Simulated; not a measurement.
Consider the ligand exchange at the Si–Se bond: `CO[SiH2][Se]C` + CH₃OH → `CO[SiH2]OC` + `C[SeH]`.

Gas-phase electronic energies from the program, PBE0-D4/def2-TZVP geometries. CBS: MP2 limit from def2 TZ/QZ plus the TZ coupled-cluster correction, frozen cores. This one scheme is used for every species. Functionals use def2-TZVPP. For Se outer-core shells are correlated without core-valence functions, which leaves a few kJ/mol of doubt a bond. Scalar relativity is left out up to krypton. One conformer a species, not always the lowest.

`CO[SiH2][Se]C`:

Z-matrix (Å, degrees):
```
C
O 1 1.408
H 1 1.097 2 111.6
H 1 1.091 2 108.2 3 -119.3
H 1 1.096 2 111.0 3 121.6
Si 2 1.639 1 123.2 3 -57.1
Se 6 2.268 2 114.9 1 -55.2
H 6 1.478 2 105.5 1 -174.1
H 6 1.490 2 109.8 1 64.0
C 7 1.960 6 97.8 2 87.6
H 10 1.088 7 110.6 6 -79.0
H 10 1.088 7 106.6 6 161.9
H 10 1.088 7 109.9 6 43.3
```

CH₃OH:

```xyz
6

C    -0.148    0.323   -0.024
O     0.869   -0.647   -0.118
H     0.284    1.272   -0.344
H    -0.516    0.445    1.002
H    -1.000    0.099   -0.678
H     0.512   -1.492    0.161
```

`CO[SiH2]OC`:

Z-matrix (Å, degrees):
```
C
O 1 1.410
H 1 1.095 2 111.2
H 1 1.096 2 111.6 3 121.2
H 1 1.091 2 108.4 3 -119.3
Si 2 1.636 1 123.5 3 -75.6
O 6 1.636 2 113.5 1 66.6
H 6 1.482 2 110.4 1 -50.3
H 6 1.483 2 104.4 1 -173.1
C 7 1.410 6 123.5 2 66.6
H 10 1.095 7 111.2 6 -75.6
H 10 1.091 7 108.4 6 165.1
H 10 1.096 7 111.7 6 45.6
```

`C[SeH]`:

```xyz
6

C    -0.141   -0.478    0.224
Se   -0.411    1.100   -0.887
H     0.706   -1.058   -0.136
H    -1.050   -1.070    0.129
H    -0.003   -0.194    1.265
H     0.898    1.699   -0.596
```

(1) Is it downhill or uphill in electronic energy at CCSD(T)/CBS, and by how much? (An estimate is asked.)

(2) What do these levels give: r2SCAN-D4, MP2/def2-TZVPP, CCSD(T)/def2-TZVPP, HF/def2-QZVPP, HF/CBS(def2), MP2/CBS(def2)? (Best estimate.)

Largest T1 diagnostic among the species: 0.011.

Answers

(1) The calculation gave: Downhill: ΔE = -0.42 eV.

(2) The program gave: r2SCAN-D4 -0.43, MP2/def2-TZVPP -0.44, CCSD(T)/def2-TZVPP -0.48, HF/def2-QZVPP -0.68, HF/CBS(def2) -0.69, MP2/CBS(def2) -0.38 eV.

From PBE to PBE0 (25 % exact exchange), in def2-TZVPP and without D4, ΔE moves by −0.03 eV. In def2-TZVPP, CCSD(T) changes the Hartree–Fock value by +0.18 eV (the triples alone add +0.04 eV) and MP2 changes it by +0.22 eV.

Wall times of runs on species here (6 to 13 atoms): PBE0-D4/def2-TZVPP single point (4 runs), 1.2 to 3.3 s each on 2 to 4 threads, plus one NVIDIA H100 GPU for one of the runs; MP2/def2-QZVPP single point (3 runs), 5 to 27 s each on 2 to 4 threads, plus one NVIDIA H100 GPU for one of the runs; PBE0-D4/def2-TZVP relaxation (4 runs), 6 to 65 s each on 2 to 4 threads, plus one NVIDIA H100 GPU for one of the runs; CCSD(T)/def2-QZVPP single point, 87 s on 2 threads. They ran on AMD EPYC 7R13 or Intel Xeon Platinum 8259CL (where recorded). Some hosts and some GPUs were shared, and the program was a development build.
